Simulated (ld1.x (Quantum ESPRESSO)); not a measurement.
**Pseudopotential generation for nickel: ultrasoft, PBEsol, fully relativistic.**

```
Element                 : Ni (Z = 28)
Generator               : ld1.x (Quantum ESPRESSO) 7.5
Type                    : ultrasoft
Functional              : PBEsol
Relativity              : fully relativistic
Frozen core             : [Ne]
Valence charge          : 18
Reference configuration : 3s2 3p6 3d8 4s0 4p0 (charge +2)
Partial waves           : 3s (bound): rcut 1.00, rcutus 1.05 bohr; 4s (bound, empty): rcut 1.00, rcutus 1.05 bohr; 3p (bound): rcut 1.45, rcutus 1.65 bohr; 4p (bound, empty): rcut 1.45, rcutus 1.65 bohr; 3d (bound): rcut 0.70, rcutus 0.90 bohr; 3d channel at -1.75 Ry: rcut 0.70, rcutus 0.90 bohr; 4f channel at 0.3 Ry: rcut 1.40, rcutus 1.75 bohr; 4f channel at 1.1 Ry: rcut 1.40, rcutus 1.75 bohr
Local potential         : all-electron potential smoothed inside 1.10 bohr (lloc = -1)
Core correction         : Bessel-smoothed model core inside 0.45 bohr
Augmentation charge     : PSQ, radius 0.75 bohr
```

Open shells are filled in proportion to 2j + 1 (rel_dist='average').

All-electron outer shells of the reference configuration (PBEsol, scalar-relativistic, ld1.x):

```
shell  level (eV)  outermost node (bohr)  outermost maximum (bohr)
   2p     -863.50                      –                      0.16
   3s     -130.42                   0.30                      0.64
   3p      -90.92                   0.27                      0.65
   3d      -28.34                      –                      0.63
   4s      -21.45                   0.91                      2.02
   4p      -14.80                   0.99                      2.41
```

Does this generation succeed?

No. ld1.x (Quantum ESPRESSO) 7.5 stopped with "find_q: problem finding q": no Bessel wave vectors were found that match the logarithmic derivative at the chosen radius.

Run time: the run behind this lasted 0.22 s of wall time on one thread (processor not recorded).
